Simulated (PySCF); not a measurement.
Geometry (Å), atoms numbered from 1 in this order:
```xyz
13

In    0.2057   -0.3534   -2.0826
O     0.1298   -0.2229    0.2948
C    -1.0991   -0.4624    0.9407
C     0.9375    0.7395    0.9328
H    -1.6208   -1.2462    0.3768
H    -1.7228    0.4489    0.9636
H    -0.9279   -0.8104    1.9739
H     0.4413    1.7260    0.9553
H     1.1660    0.4249    1.9656
H     1.8723    0.8156    0.3628
H     1.9437   -0.3178   -2.1615
H    -0.6759    1.1248   -2.3617
H    -0.6498   -1.8665   -2.1604
```

Method: GIAO KT2/pcSseg-1 (def2-TZVP on In) shieldings, PBE0-D3(BJ)/def2-SVP geometry, in PySCF (scalar relativity only through the core potential, gas phase, averaged over atoms made equivalent by symmetry, fast rotation or ring inversion, single conformer).

Chemical shifts δ = σref − σ; $^{13}$C and $^{1}$H vs TMS; $^{17}$O vs H2O, all at this level.

```tsv
atoms	nucleus	count	δ (ppm)
H5/H6/H7/H8/H9/H10	$^{1}$H	6	3.41
C3/C4	$^{13}$C	2	?
H11/H12/H13	$^{1}$H	3	5.68
O2	$^{17}$O	1	?
```

**Question.** Estimate the values marked ?.

**Answer.** 
- C3/C4: 63.7 ppm, carbon bonded to O, 3 H
- O2: 7.9 ppm, oxygen bonded to 2 C, In

In is described by an effective core potential, so it has no shielding of its own here; spin–orbit effects on the atoms bonded to it, which can be large, are absent, and the values of these neighbours are rough. Shifts are as computed, not scaled to solution data. Of 1211 compounds with measured shifts, 218 miss one by over three times the rms of a fit or turn the order of signals round; such compounds aren't used in these exercises. Experimental scales use liquid or dissolved standards, which lie at an offset from isolated H2O (liquid H2O: subtract about 36 ppm).

Cost: the KT2/pcSseg-1 In:def2-TZVP NMR shielding run behind this (13 atoms in its input) needed 14 s (wall time) on one thread (processor not recorded).
